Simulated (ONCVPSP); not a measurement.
**Building the ONCV potential for Cm (PBEsol, scalar-relativistic).**

ONCVPSP 4.0.1 input, shortened (lines: element, Z, core and valence counts, functional; n l f; lmax; l rc ep ncon nbas qcut; lloc lpopt rc5 dvloc0; l nproj debl; icmod fcfact rcfact), PBEsol, scalar-relativistic:

```
  Cm 96.00   13    5  -116133      upf
    1    0    2.00
    2    0    2.00
    2    1    6.00
    3    0    2.00
    3    1    6.00
    3    2   10.00
    4    0    2.00
    4    1    6.00
    4    2   10.00
    4    3   14.00
    5    0    2.00
    5    1    6.00
    5    2   10.00
    5    3    7.00
    6    0    2.00
    6    1    6.00
    6    2    1.00
    7    0    2.00
    3
    0    2.50    0.00    4    7    4.00
    1    2.85    0.00    4    7    6.00
    2    3.10    0.00    3    8    4.80
    3    1.55    0.00    4    9   13.30
    4    5    1.00    0.00
    0    2    2.30
    1    1    1.80
    2    2    2.70
    3    2    1.20
    3    5.75    1.75
```

- Cutoffs needed: 58 Ha and 66 Ha (the cutoffs (Ha) at which the residual kinetic energy of the hardest occupied pseudo-wave falls to 1 and 0.1 mHa per electron)
- Ghost test: ghosts flagged at negative energy: s at -285.2 eV, p at -179.8 eV; GHOST(+) flagged for d at 37.5 eV; a true bound ghost makes a file unfit for plane-wave use
- Configuration tests: 1 of 4 tests not solved or not reliable
- rms error of d²Exc/dni dnj: 4.82 mHa without and 3.32 mHa with the model core

Run time: the ONCVPSP run behind this took 8.2 s on one thread (processor not recorded).
